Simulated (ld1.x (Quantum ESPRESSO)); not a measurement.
**Building the PAW potential for In (PBE, scalar-relativistic).**

ld1.x (Quantum ESPRESSO) 7.5 input, shortened:

```
&input
   title='In', zed=49., rel=1, dft='PBE', iswitch=3,
   config='[Kr] 4d10 5s1 5p0'
 /
 &inputp
   pseudotype=3, lpaw=.true., tm=.true., lloc=-2, rcloc=1.70,
   nlcc=.true., new_core_ps=.true., rcore=1.30,
   which_augfun='BESSEL', rmatch_augfun=1.70
 /
4
5S  1  0   1.00   0.00  1.65  1.85  0.0
5S  1  0   0.00  -0.85  1.65  1.85  0.0
5P  2  1   0.00   0.00  1.50  1.90  0.0
5P  2  1   0.00  -0.45  1.50  1.90  0.0
 &test
   configts(1)='5s1 5p0'
 /
```

All-electron outer shells of the reference configuration (PBE, scalar-relativistic, ld1.x):

| shell | level (eV) | outermost node (bohr) | outermost maximum (bohr) |
| --- | --- | --- | --- |
| 4p | -96.19 | 0.42 | 0.82 |
| 4d | -36.53 | 0.40 | 0.94 |
| 5s | -23.67 | 1.02 | 2.06 |
| 5p | -16.22 | 1.13 | 2.45 |

(1) Does the generator finish with these settings?

Results:

(1) No. ld1.x (Quantum ESPRESSO) 7.5 stopped with "run_pseudo: Errors in PS-KS equation": the pseudo-atom solver did not find the valence states with the expected number of nodes, which is the usual sign of a ghost state. Before that it printed "Warning: n=1, l=0 expected 0 nodes, found 1".

The calculation behind this lasted 0.36 s of wall time on one thread (processor not recorded).
